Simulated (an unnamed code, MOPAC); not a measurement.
System: SnH2, charge 2, multiplicity 1: an intact H2 molecule bound side-on to Sn²⁺, with the charge mostly on tin. SMILES: [H][H+2].[Sn]
Structure (B3LYP-D3(BJ)/def2-TZVP (unnamed code) minimum search):
```xyz
3

Sn     0.0002    -0.0006    -0.0940
H      0.3816     0.0404     2.3510
H     -0.3914    -0.0091     2.3498
```
Charge +2, spin multiplicity 1.

Unscaled harmonic wavenumbers (cm⁻¹) in rising order, each level at its own side-on stationary point reached from this structure, which need not be a minimum; the order of modes can differ between levels, and a negative number is imaginary. B3LYP-D3(BJ)/def2-TZVP (unnamed code): 485, 574, 4003. Only the H–H stretch lies over 400 cm⁻¹ at all levels, so the ratios below rest on that one mode.

AM1 (MOPAC): -560, 619, 4166. Zero-point energy 6.8 against 7.2 kcal/mol; where all levels lie over 400 cm⁻¹, the wavenumbers are on average 1.041 times those of B3LYP-D3(BJ)/def2-TZVP. This level finds the structure a saddle point. The zero-point energy leaves imaginary modes out.

PM3 (MOPAC): -543, 582, 4330. Zero-point energy 7.0 against 7.2 kcal/mol; where all levels lie over 400 cm⁻¹, the wavenumbers are on average 1.082 times those of B3LYP-D3(BJ)/def2-TZVP. This level finds the structure a saddle point. The zero-point energy leaves imaginary modes out.

HF/3-21G (unnamed code): -402, 264, 4437. Zero-point energy 6.7 against 7.2 kcal/mol; where all levels lie over 400 cm⁻¹, the wavenumbers are on average 1.109 times those of B3LYP-D3(BJ)/def2-TZVP. This level finds the structure a saddle point. The zero-point energy leaves imaginary modes out.

B3LYP/6-31G* with LANL2DZ past Ar (unnamed code): -516, 486, 4076. Zero-point energy 6.5 against 7.2 kcal/mol; where all levels lie over 400 cm⁻¹, the wavenumbers are on average 1.018 times those of B3LYP-D3(BJ)/def2-TZVP. This level finds the structure a saddle point. The zero-point energy leaves imaginary modes out.
